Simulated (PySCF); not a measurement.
**Multinuclear NMR of C$_{4}$H$_{8}$O$_{4}$Si**

Numbering as in the mapped SMILES `[CH3:1][O:2][C:3](=[O:4])[SiH2:5][O:6][C:7]([CH3:8])=[O:9]` (H(Xn): hydrogen on atom n).

[PySCF: GFN2-xTB structure; NMR shieldings at PBE0/pcSseg-1/GIAO; equivalent nuclei averaged; a single conformation; non-relativistic Hamiltonian; in vacuum]

**Question.** What are the ²⁹Si shifts?

**Answer.** 
```json
{"atoms": "Si5", "environment": "silicon bonded to C, O, 2 H", "σ (ppm)": "401.4", "δ (ppm)": "-49.9"}
```

Shieldings were converted by a linear fit to measured shifts: ²⁹Si: δ = 279.94 − 0.822σ (rms 8.9 ppm, 72 shifts, 25.8 ppm with the 6 outliers that the fit left out vs TMS, solution or neat liquid). A few per cent of atoms miss by over 2 rms, more outside the fitted compound classes.

On a 500 MHz spectrometer ²⁹Si resonates near 99.3 MHz, so 1 ppm is 99.3 Hz.

**Question.** Predict the ¹⁷O NMR data.

**Answer.** 
```csv
atoms,environment,σ (ppm),δ (ppm)
O4,ester carbonyl oxygen,-182.0,432.5
O9,carbonyl oxygen,-135.3,389.9
O2,ester alkoxy oxygen,111.9,164.8
O6,"oxygen bonded to C, Si",137.6,141.4
```

Shieldings were converted by a linear fit to measured shifts: ¹⁷O (scatter 10.7 ppm rms, 12.2 ppm with the 3 outliers that the fit left out vs liquid water, solution or neat liquid). Occasional misses reach two or three times the rms, and more in compound classes unlike the fitted ones.

On a 300 MHz spectrometer ¹⁷O resonates near 40.7 MHz, so 1 ppm is 40.7 Hz.

Run time: the PBE0/pcSseg-1 NMR shielding run behind this (17 atoms in its input) took 2.2 min of wall time on one thread (processor not recorded).
